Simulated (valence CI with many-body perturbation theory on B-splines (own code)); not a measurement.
## Which ion has this spectrum?

A relativistic CI+MBPT calculation for an atom or ion with 7 electrons gives these levels (Ry):

```
  J  Parity       E     g
3/2     odd     0.0  1.27
3/2     odd   442.4  1.41
5/2     odd   443.8  1.13
1/2     odd   450.5  0.56
5/2    even   484.5  1.40
1/2    even   496.8  1.92
3/2    even   496.9  1.14
3/2     odd   895.1  1.26
3/2    even   931.0  1.57
5/2    even   934.1  1.25
1/2    even   942.9  1.30
3/2    even   942.9  0.96
3/2     odd   989.4  1.27
1/2    even  1155.6  1.96
```

The energies are calculated, and their last digits are not significant.

(1) Which is it?
A. Fm93+
B. Cf91+
C. Md94+
D. Es92+

Results:

(1) A. Fm93+, ground level (2s^2 2p1/2^2 2p3/2) J=3/2.

Cost: the run behind this took 2.7 min of wall time on one thread of Arm Neoverse V1. The host was shared with other jobs.
